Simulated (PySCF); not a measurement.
Computed IR spectrum (relative IR intensity) of a molecule C5H6O2. Geometry: ωB97X-D3(BJ)/def2-SVP. The values are those of a single conformer. Computed with ωB97X-D3(BJ)/def2-SVP run with PySCF. Harmonic, unscaled wavenumbers; measured fundamentals usually lie a few per cent lower.

ν (cm⁻¹): 493 (vw), 548 (vw), 741 (m), 772 (w), 842 (w), 927 (w), 941 (w), 991 (w), 1046 (m), 1086 (w), 1152 (vs), 1163 (vs), 1204 (w), 1355 (m), 1380 (m), 1405 (m), 1447 (w), 1485 (m), 2274 (w), 3050 (m), 3059 (m), 3180 (vw), 3193 (w), 3482 (m) (against the strongest line: vs over 80 %, s over 45 %, m over 15 %, w over 4 %, vw less)

**Question.** Pick the molecule that these values belong to.
A) C[C@H]1OC=CC1=O
B) Cc1ccc(O)o1
C) C#C[C@H]1O[C@@H](C)O1
D) C=C1C[C@H](C=O)O1

**Answer.** C, C#C[C@H]1O[C@@H](C)O1
